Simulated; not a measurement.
Cost and result for the atomization energy of `[AlH2][CH2][SiH2]CCl` (13 atoms, 12 bonds).

```csv
atom,x (Å),y (Å),z (Å)
Al1,1.419,1.263,-1.821
C2,0.916,-0.061,-0.483
Si3,-0.819,0.092,0.158
C4,-1.183,-1.125,1.555
Cl5,-0.045,-0.857,2.907
H6,1.230,0.938,-3.363
H7,2.007,2.663,-1.364
H8,1.034,-1.068,-0.901
H9,1.583,0.035,0.382
H10,-1.078,1.463,0.677
H11,-1.807,-0.185,-0.927
H12,-1.066,-2.160,1.233
H13,-2.192,-0.999,1.948
```

The species carries charge 0 and has multiplicity 1. The structure was optimised at the PBE0-D4/def2-TZVP level. It is one conformer, not always the lowest. Program: an electronic-structure code. All runs use 4 threads of an AMD EPYC 7571 on a shared host. Times are those of one run each, without the atoms' runs, and a repeat can differ threefold. Electronic energies, without spin–orbit coupling; frozen cores. CCSD(T)/CBS adds CCSD(T) − MP2 in def2-TZVPP to the MP2 limit, and its time is that of the two runs behind it. T1 = 0.010. B3LYP takes the VWN-RPA correlation (the form of Gaussian; ORCA's B3LYP/G). HSE06 is the plane-wave form, built on full-range PBE exchange.

CCSD(T)/CBS is a level of theory with its own doubt, some kJ/mol a heavy atom from the limit and from the frozen cores, so smaller differences don't rank the functionals.

```json
{"level": "LDA (SPW92)/def2-TZVPP", "functions": "300", "wall time": "5.5 s"}
{"level": "HSE06-D4/def2-TZVPP", "functions": "300", "wall time": "12 s"}
{"level": "CAM-B3LYP-D4/def2-TZVPP", "functions": "300", "wall time": "14 s"}
{"level": "r2SCANh-D4/def2-TZVPP", "functions": "300", "wall time": "17 s"}
{"level": "CCSD(T)/def2-SVP", "functions": "122", "wall time": "17 s"}
{"level": "B3LYP-D4/def2-TZVPP (with forces)", "functions": "300", "wall time": "17 s"}
{"level": "PBE-QIDH/def2-TZVPP", "functions": "300", "wall time": "19 s"}
{"level": "ωB97X-V/def2-TZVPP", "functions": "300", "wall time": "27 s"}
{"level": "B97M-V/def2-TZVPP", "functions": "300", "wall time": "28 s"}
{"level": "ωB97M-V/def2-TZVPP (with forces)", "functions": "300", "wall time": "37 s"}
{"level": "MP2/def2-QZVPP", "functions": "564", "wall time": "83 s"}
{"level": "CCSD(T)/def2-TZVPP", "functions": "300", "wall time": "9.6 min"}
{"level": "CCSD(T)/CBS(def2)", "functions": "–", "wall time": "11 min"}
```

Problem. What atomization energy does each give, and how far from CCSD(T)/CBS? (An estimate is asked.)

Solution. The program gave:
```
                            level  atomization (kcal/mol)  difference from CCSD(T)/CBS  per bond
           LDA (SPW92)/def2-TZVPP                  1131.4                        118.0       9.8
              HSE06-D4/def2-TZVPP                  1010.0                         -3.4      -0.3
          CAM-B3LYP-D4/def2-TZVPP                  1013.4                          0.0       0.0
            r2SCANh-D4/def2-TZVPP                  1011.3                         -2.1      -0.2
                 CCSD(T)/def2-SVP                   955.7                        -57.7      -4.8
B3LYP-D4/def2-TZVPP (with forces)                  1009.2                         -4.2      -0.3
              PBE-QIDH/def2-TZVPP                  1006.4                         -7.0      -0.6
               ωB97X-V/def2-TZVPP                  1017.6                          4.2       0.3
                B97M-V/def2-TZVPP                  1022.0                          8.6       0.7
 ωB97M-V/def2-TZVPP (with forces)                  1015.8                          2.4       0.2
                   MP2/def2-QZVPP                  1009.2                         -4.2      -0.4
               CCSD(T)/def2-TZVPP                   988.4                        -25.0      -2.1
                CCSD(T)/CBS(def2)                  1013.4                          0.0       0.0
```

From PBE to PBE0 (25 % exact exchange), in def2-TZVPP and without D4, the atomization energy moves by −4.9 kcal/mol: exact exchange takes away binding that semilocal exchange gives to molecules. At CCSD(T), def2-SVP lies −57.7 kcal/mol from the extrapolated value and def2-TZVPP −25.0 kcal/mol: correlation converges slowly with the basis, and small sets miss more of it in the bonded molecule than in its fragments. The D4 term adds +11.8 kcal/mol with B3LYP and +6.3 kcal/mol with PBE0; it sums over pairs of atoms, weighted by their polarisabilities, and B3LYP, whose exchange is more repulsive, gets the larger term.
